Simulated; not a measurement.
Polarisability of the radon ion Rn8+, [Xe] 4f14 5d10, at imaginary frequency. Calculated with a radial shooting solver on a logarithmic mesh with Libxc functionals: non-relativistic Kohn-Sham, LDA (Slater exchange, Perdew-Wang correlation), spin-polarised, spherical densities, point nucleus; relativity is left out, which matters for an element this heavy. Response by self-consistent Sternheimer equations with the Hartree and adiabatic LDA kernel.

| w (hartree) | alpha1(iw) (bohr^3) | alpha2(iw) (bohr^5) |
|---|---|---|
| 0.00266 | 1.434 | 2.005 |
| 0.0143 | 1.434 | 2.005 |
| 0.0360 | 1.434 | 2.005 |
| 0.0697 | 1.433 | 2.004 |
| 0.118 | 1.432 | 2.001 |
| 0.186 | 1.429 | 1.996 |
| 0.280 | 1.422 | 1.986 |
| 0.413 | 1.409 | 1.964 |
| 0.605 | 1.382 | 1.921 |
| 0.892 | 1.327 | 1.837 |
| 1.35 | 1.215 | 1.683 |
| 2.12 | 1.002 | 1.420 |
| 3.59 | 0.6647 | 1.018 |
| 6.94 | 0.3034 | 0.5082 |
| 17.5 | 0.08263 | 0.1207 |

Static values: alpha1 = 1.434 bohr^3 (0.2125 angstrom^3; uncoupled 2.174), alpha2 = 2.005 bohr^5, alpha3 = 4.433 bohr^7. C6 = 5.252, C8 = 37.95, triple-dipole C9 = 5.443 atomic units. One-pole (London) frequency 4 C6 / (3 alpha1^2) = 3.407 hartree, against 5.470 for minus the highest occupied eigenvalue. The dipole shielding factor is 0.907, as the force sum rule N/Z = 0.907 demands.

Cost: the calculation behind this took 3.6 s of wall time on one thread (processor not recorded).
